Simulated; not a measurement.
Species: Ts. Configuration: [Rn] 5f14 6d10 7s2 7p5 (a chosen configuration; the ground configuration is not known). All-electron calculation, scalar-relativistic Kohn-Sham, PBEsol, spin-polarised, spherical densities, finite nucleus; open shells are filled with parallel spins first (spin-orbit coupling, left out, can overturn this in heavy ions); Fermi nuclear charge, rms radius 6.13 fm (estimated from 0.836 A^(1/3) + 0.57 fm). Program: a radial shooting solver on a logarithmic mesh with Libxc functionals.

Local quantities along the radius. ELF = 1/(1 + alpha^2) is the electron localisation function; alpha = (tau - tau_W)/tau_unif compares the Pauli kinetic energy density with that of the uniform gas (summed over spins). tau is taken from the large components.

r (bohr),ELF,alpha
0.0004298,1.000,0.008484
0.0005919,1.000,0.01079
0.0008086,1.000,0.01411
0.001114,1.000,0.01937
0.001533,0.999,0.02802
0.002095,0.998,0.04291
0.002885,0.995,0.07243
0.003973,0.982,0.1363
0.005428,0.926,0.2832
0.007475,0.708,0.6424
0.01029,0.393,1.243
0.01406,0.358,1.340
0.01937,0.602,0.8130
0.02646,0.758,0.5656
0.03644,0.629,0.7674
0.05018,0.351,1.359
0.06855,0.543,0.9177
0.0944,0.679,0.6868
0.13,0.368,1.311
0.1776,0.560,0.8862
0.2446,0.657,0.7222
0.3368,0.296,1.542
0.4601,0.625,0.7750
0.6337,0.525,0.9515
0.8727,0.465,1.073
1.192,0.560,0.8870
1.642,0.461,1.082
2.261,0.496,1.008
3.089,0.588,0.8365
4.254,0.439,1.131
5.858,0.098,3.038
8.003,0.004,15.41

On this mesh the ELF has minima near r = 0.012, 0.050, 0.13, 0.34, 0.74, 1.9 bohr, which separate the shells, and maxima near 0.026 (0.76), 0.094 (0.68), 0.21 (0.69), 0.54 (0.63), 1.2 (0.56), 3.1 (0.59).

Time and hardware: the calculation behind this took 0.48 s of wall time on one thread (processor not recorded).
